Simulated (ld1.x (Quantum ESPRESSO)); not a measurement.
Building the ultrasoft potential for Ni (Z = 28) (PBE, scalar-relativistic).

```json
{
 "Element": "Ni (Z = 28)",
 "Generator": "ld1.x (Quantum ESPRESSO) 7.5",
 "Type": "ultrasoft",
 "Functional": "PBE",
 "Relativity": "scalar-relativistic",
 "Frozen core": "[Ar]",
 "Valence charge": "10",
 "Reference configuration": "3d8.5 4s1.5 4p0",
 "Partial waves": "4s (bound): rcut 2.30, rcutus 2.55 bohr; 4s channel at 1.25 Ry: rcut 2.30, rcutus 2.55 bohr; 4p (bound, empty): rcut 2.15, rcutus 2.95 bohr; 4p channel at 0.45 Ry: rcut 2.15, rcutus 2.95 bohr; 3d (bound): rcut 1.30, rcutus 1.70 bohr; 3d channel at -0.05 Ry: rcut 1.30, rcutus 1.70 bohr",
 "Local potential": "all-electron potential smoothed inside 1.35 bohr (lloc = -1)",
 "Core correction": "Bessel-smoothed model core inside 1.25 bohr",
 "Augmentation charge": "built from norm-conserving waves at rcut, not smoothed further"
}
```

All-electron outer shells of the reference configuration (PBE, scalar-relativistic, ld1.x):

```json
{"shell": "3s", "level (eV)": "-108.34", "outermost node (bohr)": "0.30", "outermost maximum (bohr)": "0.64"}
{"shell": "3p", "level (eV)": "-68.74", "outermost node (bohr)": "0.27", "outermost maximum (bohr)": "0.65"}
{"shell": "3d", "level (eV)": "-6.58", "outermost node (bohr)": "–", "outermost maximum (bohr)": "0.63"}
{"shell": "4s", "level (eV)": "-5.04", "outermost node (bohr)": "0.92", "outermost maximum (bohr)": "2.29"}
{"shell": "4p", "level (eV)": "-0.97", "outermost node (bohr)": "1.01", "outermost maximum (bohr)": "3.42"}
```

What the tests gave:

```
Ghost test                                : ghost state, extra bound levels that the all-electron valence spectrum of the same l lacks: s at -14.9 eV; a true bound ghost makes a file unfit for plane-wave use (spherical-Bessel basis up to 400 Ry, 20 bohr box)
Configuration tests                       : test run stopped at test 1 of 7 (negative rho)
Lowest eigenvalue of the overlap operator : 0.33 (s channel)
```

Generation and tests took about 0.84 s on one core of a shared server CPU.
